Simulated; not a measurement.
Computed with an electronic-structure code on PBE0-D4/def2-TZVP structures; ΔE is electronic, products minus reactants. CBS: MP2 limit from def2 TZ/QZ plus the TZ coupled-cluster correction, frozen cores. DFT in def2-TZVPP. For Ge outer-core shells are correlated without core-valence functions, which leaves a few kJ/mol of doubt a bond. Scalar relativity is left out up to krypton. Each species was taken in one conformer, which may not be the lowest.

Reaction (redistribution): `[SiH3][BH][GeH2][Cl]` + `CC[SiH](O)F` → `O[SiH](F)C[SiH3]` + `C[BH][GeH2][Cl]`

`[SiH3][BH][GeH2][Cl]`:

```xyz
10

Si    0.263    0.833   -1.622
B    -0.491    0.582    0.221
Ge   -0.041   -1.075    1.343
Cl   -0.810   -0.929    3.366
H    -0.735    1.409   -2.564
H     0.825   -0.411   -2.215
H     1.378    1.813   -1.455
H    -1.188    1.428    0.694
H     1.474   -1.306    1.489
H    -0.675   -2.345    0.743
```

`CC[SiH](O)F`:

Cartesian coordinates in Å:
```
C -0.872 0.179 1.282
C -0.804 -0.070 -0.223
Si 0.899 -0.502 -0.825
O 2.001 0.671 -0.536
F 0.796 -0.770 -2.401
H -1.890 0.414 1.604
H -0.230 1.011 1.580
H -0.546 -0.698 1.848
H -1.156 0.809 -0.777
H -1.476 -0.887 -0.510
H 1.454 -1.718 -0.193
H 1.825 1.559 -0.848
```

`O[SiH](F)C[SiH3]`:

Z-matrix (Å, degrees):
```
Si
F 1 1.601
C 1 1.851 2 107.0
O 1 1.633 2 109.6 3 -123.6
H 1 1.476 2 108.0 3 122.1
Si 3 1.878 1 115.4 2 57.8
H 3 1.096 1 107.9 2 179.4
H 3 1.096 1 109.4 2 -64.5
H 4 0.958 1 119.2 2 67.4
H 6 1.487 3 110.1 1 52.3
H 6 1.485 3 110.4 1 -67.8
H 6 1.487 3 110.3 1 171.9
```

`C[BH][GeH2][Cl]`:

Z-matrix (Å, degrees):
```
C
B 1 1.541
H 1 1.106 2 102.7
H 1 1.092 2 114.8 3 114.0
H 1 1.091 2 115.6 3 -114.6
Ge 2 2.065 1 122.2 3 91.5
H 2 1.199 1 121.1 3 -84.7
Cl 6 2.177 2 109.3 1 3.7
H 6 1.540 2 114.0 1 121.2
H 6 1.540 2 114.3 1 -113.8
```

| level | ΔE (kcal/mol) |
| --- | --- |
| PBE | -18.2 |
| CCSD/def2-TZVPP | -19.0 |

Problem. What does CCSD(T)/CBS give? (An estimate is asked.)

Solution. The calculation gave: -19.7 kcal/mol. The listed levels differ from it by 1.5, 0.7 kcal/mol.

Largest T1 diagnostic among the species: 0.012.

CCSD(T)/CBS has its own doubt, a few kJ/mol and more with outer-core shells, so smaller differences from it don't rank the levels.

Wall times of runs on species here (10 to 12 atoms): PBE0-D4/def2-TZVPP single point (4 runs), 2.5 to 13 s each; PBE0-D4/def2-TZVP relaxation (4 runs), 19 s to 8.1 min each; CCSD(T)/def2-TZVPP single point (4 runs), 1.9 to 4.8 min each; PBE0-D4/def2-TZVP vibrational analysis (2 runs), 2.9 to 6.1 min each. They ran on 4 threads of Arm Neoverse V1 or Arm Neoverse V2 (where recorded). Some hosts were shared, so the times are rough. The program was a development build.
